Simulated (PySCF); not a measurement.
**How methods differ on the ionisation energy of Po⁵³⁺**

Po⁵³⁺ [Ar] 3d10 4s2 4p1 (2P) → Po⁵⁴⁺ [Ar] 3d10 4s2 (1S), as a difference of total energies. Computed with PySCF 2.14 in an even-tempered Gaussian basis (17 s from 6.9 bohr⁻², ratio 2.5; 11 p from 9 bohr⁻², ratio 2.5; 8 d from 16 bohr⁻², ratio 2.5; 4 f from 43 bohr⁻², ratio 2.7; 4 g from 65 bohr⁻², ratio 2.7), with no relativity, point nucleus. Correlated levels: outer shells: [Ne] frozen; virtual orbitals above 40 to 60 times the deepest correlated orbital energy dropped. The calculations carry no spin-orbit coupling.

```json
{"method": "UHF", "ionisation energy (eV)": "3016.6"}
{"method": "LDA", "ionisation energy (eV)": "3020.4"}
{"method": "PBE", "ionisation energy (eV)": "3019.7"}
{"method": "PBE0", "ionisation energy (eV)": "3019.2"}
{"method": "r2SCAN", "ionisation energy (eV)": "3018.9"}
{"method": "M06", "ionisation energy (eV)": "3020.2"}
{"method": "MN15", "ionisation energy (eV)": "3027.0"}
{"method": "MP2 (outer shells)", "ionisation energy (eV)": "3017.7"}
{"method": "SCS-MP2 (outer shells)", "ionisation energy (eV)": "3017.5"}
```

A first-order spin-orbit estimate (lowest level to lowest level, LS coupling) adds 72.675 eV.

The gap to the reference is mostly relativistic.

First order in ζ underestimates the shift of j = l − 1/2 levels at high Z.

For comparison: 3268 ± 5 eV (theoretical estimate listed by NIST; NIST Atomic Spectra Database, ionization energies).
